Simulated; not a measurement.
An input meant for diborane mono OMe (CH8B2O) (charge 0, singlet).

```yaml
crystal:
  periodic: [false, false, false]
  atoms:
    - {symbol: B, position_ang: [1.095578, 0.312844, 0.462607]}
    - {symbol: O, position_ang: [0.524208, 1.180579, -0.567706]}
    - {symbol: C, position_ang: [-0.714753, 0.768247, -1.244758]}
    - {symbol: H, position_ang: [2.082120, 0.307129, 0.708788]}
    - {symbol: H, position_ang: [-0.096263, 0.179997, 1.519897]}
    - {symbol: B, position_ang: [-0.045330, -1.115472, 0.873611]}
    - {symbol: H, position_ang: [-1.157690, -1.260127, 0.573697]}
    - {symbol: H, position_ang: [0.390809, -1.746961, 2.026010]}
    - {symbol: H, position_ang: [0.876141, -1.071328, 0.062352]}
    - {symbol: H, position_ang: [-0.715014, -0.140231, -1.883993]}
    - {symbol: H, position_ang: [-1.591889, 1.056705, -0.593325]}
    - {symbol: H, position_ang: [-0.635239, 1.844515, -1.910616]}
basis:
  gaussian: {orbitals: def2-mTZVP}
hamiltonian: {xc: {name: wB97X}}
scf: {omitted_lower_state_checks: [starts]}
relax: {f_tol: 0.0001, max_steps: 3}
output: {forces: true}
```

```sh
$ dft run in.yaml --threads 4 --pin off --events-out ev --progress --plain --max-ram 3916MiB
```

It prints (some lines left out):

```
Functional definition: wB97X
  name "wB97X"
  cite "Chai & Head-Gordon, J. Chem. Phys. 128, 084106 (2008) doi:10.1063/1.2834918"
  cite "Becke, J. Chem. Phys. 107, 8554 (1997) doi:10.1063/1.475007"
  parameter omega = 0.3/bohr
  parameter cx = 0.157706
  parameter cx1 = 0.726479
  parameter cx2 = 1.04760
  parameter cx3 = -5.70635
  parameter cx4 = 13.2794
  parameter css1 = -4.33879
  parameter css2 = 18.2308
  parameter css3 = -31.7430
  parameter css4 = 17.2901
  parameter cos1 = 2.37031
  parameter cos2 = -11.3995
  parameter cos3 = 6.58405
  parameter cos4 = -3.78132
  # The coefficients of nought are those of the uniform gas.
  exchange = spin_sum(e_x_unif_sr(omega)*poly(b97_u_x, 1 - cx, cx1, cx2, cx3, cx4)) + cx*exact_x_sr(omega)
      + exact_x_lr(omega)
  correlation = spin_sum(e_c_pw_same_spin*poly(b97_u_same, 1, css1, css2, css3, css4))
      + integral(e_c_pw_opposite_spin*poly(b97_u_opposite, 1, cos1, cos2, cos3, cos4))
these checks for a lower state are left out or cut short: starts
1104 factors; integrals over basis functions are off by at most 5.9e-4 eV
367 factors; integrals over basis functions are off by at most 4.2e-7 eV
mean field evaluation 1: about -4561.5776 eV, gradient 4.0e1 eV
mean field evaluation 2: about -4561.2831 eV, gradient 4.6e1 eV
mean field evaluation 4: about -4564.7723 eV, gradient 1.8e0 eV
mean field evaluation 8: about -4564.7761 eV, gradient 8.1e-2 eV
mean field evaluation 16: about -4564.7761 eV, gradient 1.9e-5 eV
mean field -4564.77612741 eV, -167.7524285658 hartree, gradient 1.9e-5 eV, S^2 0.000000; 0 other end points of the search recorded, 0 dependent functions left out
the calculation of the forces begins
reference -4564.77608804 eV, -167.7524271192 hartree; 16, 16 occupied and 89, 89 virtual orbitals, 1104 factors
relax step   1: F+E_penalty+E_count = -4564.77612741 eV  Δ(F+E_penalty+E_count) = +0.000e0 eV  max|allowed force component| = 9.642e0 eV/Å  Δτ_max = 0.0000 Å  (28 SCF iters, accepted)
these checks for a lower state are left out or cut short: starts, cluster_reference, orbital_swaps, neighbouring_geometries, increment
1104 factors; integrals over basis functions are off by at most 6.7e-4 eV
367 factors; integrals over basis functions are off by at most 4.0e-7 eV
mean field -4567.22374550 eV, -167.8423768716 hartree, gradient 2.8e-5 eV, S^2 0.000000; 0 other end points of the search recorded, 0 dependent functions left out
the calculation of the forces begins
reference -4567.22370621 eV, -167.8423754278 hartree; 16, 16 occupied and 89, 89 virtual orbitals, 1104 factors
relax step   2: F+E_penalty+E_count = -4567.22374550 eV  Δ(F+E_penalty+E_count) = -2.448e0 eV  max|allowed force component| = 2.642e0 eV/Å  Δτ_max = 0.1949 Å  (35 SCF iters, accepted)
these checks for a lower state are left out or cut short: starts, cluster_reference, orbital_swaps, neighbouring_geometries, increment
1104 factors; integrals over basis functions are off by at most 7.2e-4 eV
367 factors; integrals over basis functions are off by at most 3.8e-7 eV
mean field evaluation 32: about -4567.5207 eV, gradient 8.0e-6 eV
mean field -4567.52069561 eV, -167.8532895869 hartree, gradient 7.1e-5 eV, S^2 0.000000; 0 other end points of the search recorded, 0 dependent functions left out
the calculation of the forces begins
reference -4567.52065688 eV, -167.8532881638 hartree; 16, 16 occupied and 89, 89 virtual orbitals, 1104 factors
relax step   3: F+E_penalty+E_count = -4567.52069561 eV  Δ(F+E_penalty+E_count) = -2.970e-1 eV  max|allowed force component| = 7.071e-1 eV/Å  Δτ_max = 0.1153 Å  (33 SCF iters, accepted)
Error: geometry relaxation did not converge after 3 steps: max|allowed force component| = 7.07e-1 eV/Å (threshold 1.0e-4). Raise `relax.max_steps` over both its present limit and 3, loosen `relax.f_tol`, or start from a geometry closer to equilibrium. Where this run's directory can be resumed (`checkpoint.write`), a resume goes on for up to `relax.max_steps` more
```

Problem. Something in this input is off. What?

Solution. The relaxation is allowed too few steps for its threshold. The SCF steps converged, but the relaxation ran out of steps.

Timing: a run of the calculation behind this (12 atoms in its input) lasted 7.5 s of wall time on 4 threads of Intel Xeon Platinum 8559C. The host was shared with other jobs. The program was a development build.
